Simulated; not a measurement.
Nudged elastic band run: BBrClH$_{3}$O

input.yaml

```yaml
crystal:
  periodic: [false, false, false]
  atoms:
    - { symbol: B, position_ang: [-0.08703, -0.621997, -0.065917] }
    - { symbol: O, position_ang: [-0.335453, 0.299052, 0.906039] }
    - { symbol: H, position_ang: [-1.149993, 0.104526, 1.406881] }
    - { symbol: Cl, position_ang: [1.349878, -0.403275, -1.051114] }
    - { symbol: H, position_ang: [-0.822938, -1.567657, -0.258468] }
    - { symbol: Br, position_ang: [0.934925, 3.188551, 2.273462] }
    - { symbol: H, position_ang: [0.532311, 1.974802, 1.593916] }
basis:
  gaussian: { orbitals: def2-SVP }
hamiltonian:
  xc: pbe
neb:
  order_check: false
  images: 7
  f_tol: 0.03
  max_iterations: 60
  initial_path: linear
  final_atoms:
    - { symbol: B, position_ang: [0.12678875, 0.40193495, 0.02930017] }
    - { symbol: O, position_ang: [-0.01200334, -0.09249755, 1.62858981] }
    - { symbol: H, position_ang: [-0.97375127, -0.11129414, 1.82380211] }
    - { symbol: Cl, position_ang: [1.60750552, -0.39862361, -0.60763079] }
    - { symbol: H, position_ang: [-0.93217256, 0.06887589, -0.46910154] }
    - { symbol: Br, position_ang: [0.2703808, 2.40926195, 0.28219619] }
    - { symbol: H, position_ang: [0.33495209, 0.69634451, 2.11764305] }
```

Launched with:

```bash
$ dft run input.yaml --threads 2 --pin off --max-ram 3072MiB --backend cpu --events-out ev --progress --plain --runs-dir out
```

Output, in part (warnings, iteration lines, the closing report on the highest movable image, with atoms numbered from 0):

```
NEB end point (image 0): max|allowed force component| = 1.489e-2 eV/Å (the criterion of neb.relax_end_points is 1.000e-2)
NEB end point (image 8): max|allowed force component| = 2.763e-2 eV/Å (the criterion of neb.relax_end_points is 1.000e-2)
NEB iter   1: max|band force component| = 4.259e0 eV/Å  barrier→ = 1.7173 eV  barrier← = 1.3822 eV  Δτ_max = 0.2000 Å  (233 SCF iters)
NEB iter   2: max|band force component| = 1.730e0 eV/Å  barrier→ = 1.0526 eV  barrier← = 0.7175 eV  Δτ_max = 0.2000 Å  (220 SCF iters)
NEB iter   3: max|band force component| = 1.630e0 eV/Å  barrier→ = 0.9786 eV  barrier← = 0.6435 eV  Δτ_max = 0.0888 Å  (213 SCF iters)
NEB iter   4: max|band force component| = 1.126e0 eV/Å  barrier→ = 0.9191 eV  barrier← = 0.5840 eV  Δτ_max = 0.0893 Å  (199 SCF iters)
NEB iter   5: max|band force component| = 6.864e-1 eV/Å  barrier→ = 0.8887 eV  barrier← = 0.5536 eV  Δτ_max = 0.1607 Å  (195 SCF iters)
NEB iter   6: max|band force component| = 7.478e-1 eV/Å  barrier→ = 0.7926 eV  barrier← = 0.4575 eV  Δτ_max = 0.0804 Å  (200 SCF iters)
NEB iter   7: max|band force component| = 6.622e-1 eV/Å  barrier→ = 0.7187 eV  barrier← = 0.3836 eV  Δτ_max = 0.0809 Å  (191 SCF iters)
NEB iter   8: max|band force component| = 5.774e-1 eV/Å  barrier→ = 0.6469 eV  barrier← = 0.3118 eV  Δτ_max = 0.0511 Å  (193 SCF iters)
NEB iter   9: max|band force component| = 7.570e-1 eV/Å  barrier→ = 0.6125 eV  barrier← = 0.2774 eV  CI = image 6  Δτ_max = 0.0796 Å  (192 SCF iters)
NEB iter  10: max|band force component| = 8.098e-1 eV/Å  barrier→ = 0.6524 eV  barrier← = 0.3173 eV  CI = image 6  Δτ_max = 0.1616 Å  (193 SCF iters)
NEB iter  11: max|band force component| = 1.180e0 eV/Å  barrier→ = 0.9179 eV  barrier← = 0.5828 eV  CI = image 6  Δτ_max = 0.0795 Å  (191 SCF iters)
NEB iter  12: max|band force component| = 9.021e-1 eV/Å  barrier→ = 0.8602 eV  barrier← = 0.5251 eV  CI = image 6  Δτ_max = 0.0829 Å  (189 SCF iters)
NEB iter  13: max|band force component| = 3.467e-1 eV/Å  barrier→ = 0.8094 eV  barrier← = 0.4743 eV  CI = image 6  Δτ_max = 0.0568 Å  (187 SCF iters)
NEB iter  14: max|band force component| = 2.053e-1 eV/Å  barrier→ = 0.8063 eV  barrier← = 0.4712 eV  CI = image 6  Δτ_max = 0.0200 Å  (191 SCF iters)
NEB iter  15: max|band force component| = 5.725e-2 eV/Å  barrier→ = 0.8043 eV  barrier← = 0.4692 eV  CI = image 6  Δτ_max = 0.0126 Å  (171 SCF iters)
NEB iter  16: max|band force component| = 1.006e-1 eV/Å  barrier→ = 0.8040 eV  barrier← = 0.4689 eV  CI = image 6  Δτ_max = 0.0063 Å  (173 SCF iters)
NEB iter  17: max|band force component| = 5.520e-2 eV/Å  barrier→ = 0.8039 eV  barrier← = 0.4688 eV  CI = image 6  Δτ_max = 0.0063 Å  (172 SCF iters)
NEB iter  18: max|band force component| = 2.382e-2 eV/Å  barrier→ = 0.8038 eV  barrier← = 0.4687 eV  CI = image 6  Δτ_max = 0.0000 Å  (355 SCF iters)
Total energy: -85309.35583053 eV, -3135.0610020136 hartree
Atom 0 at     0.060576     0.220756     0.066506 Å, force     0.023769    -0.017294    -0.005387 eV/Å
Atom 1 at     0.150800    -0.277513     1.471898 Å, force    -0.012731     0.014323    -0.010407 eV/Å
Atom 2 at    -0.737505    -0.555503     1.776054 Å, force     0.005568    -0.005281     0.002138 eV/Å
Atom 3 at     1.509207    -0.076150    -0.894692 Å, force    -0.017423     0.008131     0.010571 eV/Å
Atom 4 at    -1.031546     0.240299    -0.452021 Å, force    -0.001887     0.004395     0.000600 eV/Å
Atom 5 at     0.210609     2.460960     1.049903 Å, force     0.001703    -0.001571    -0.004953 eV/Å
Atom 6 at     0.259559     0.961153     1.787151 Å, force     0.001001    -0.002703     0.007439 eV/Å
Dipole moment:    -0.379736    -0.376368     0.357217 e Å
```

It converged. Another band between the same ends (7 images) ends at a top of the same energy, where a vibrational analysis finds 1 clearly imaginary mode. The orbitals stay closed-shell, which can raise the energy where a bond breaks towards radicals; this wasn't checked here.

Final band (atoms are numbered from 1 in the order of the input):

```json
{"image": "0", "path coordinate (Å)": "0.00", "energy (eV)": "0.00", "Br6–H7 (Å)": "1.45", "B1–Br6 (Å)": "4.59", "O2–H7 (Å)": "2.01"}
{"image": "1", "path coordinate (Å)": "0.60", "energy (eV)": "0.01", "Br6–H7 (Å)": "1.45", "B1–Br6 (Å)": "4.46", "O2–H7 (Å)": "2.00"}
{"image": "2", "path coordinate (Å)": "1.19", "energy (eV)": "0.02", "Br6–H7 (Å)": "1.45", "B1–Br6 (Å)": "4.23", "O2–H7 (Å)": "2.01"}
{"image": "3", "path coordinate (Å)": "1.79", "energy (eV)": "0.05", "Br6–H7 (Å)": "1.44", "B1–Br6 (Å)": "3.94", "O2–H7 (Å)": "2.08"}
{"image": "4", "path coordinate (Å)": "2.39", "energy (eV)": "0.09", "Br6–H7 (Å)": "1.44", "B1–Br6 (Å)": "3.57", "O2–H7 (Å)": "2.13"}
{"image": "5", "path coordinate (Å)": "2.98", "energy (eV)": "0.27", "Br6–H7 (Å)": "1.46", "B1–Br6 (Å)": "3.00", "O2–H7 (Å)": "1.84"}
{"image": "6", "path coordinate (Å)": "3.58", "energy (eV)": "0.80", "Br6–H7 (Å)": "1.67", "B1–Br6 (Å)": "2.45", "O2–H7 (Å)": "1.28"}
{"image": "7", "path coordinate (Å)": "4.04", "energy (eV)": "0.43", "Br6–H7 (Å)": "2.07", "B1–Br6 (Å)": "2.12", "O2–H7 (Å)": "1.03"}
{"image": "8", "path coordinate (Å)": "4.50", "energy (eV)": "0.34", "Br6–H7 (Å)": "2.51", "B1–Br6 (Å)": "2.03", "O2–H7 (Å)": "0.99"}
```

Run time: 3.1 min on 2 threads of Arm Neoverse V1, with other jobs on the host, peak memory 0.14 GiB.
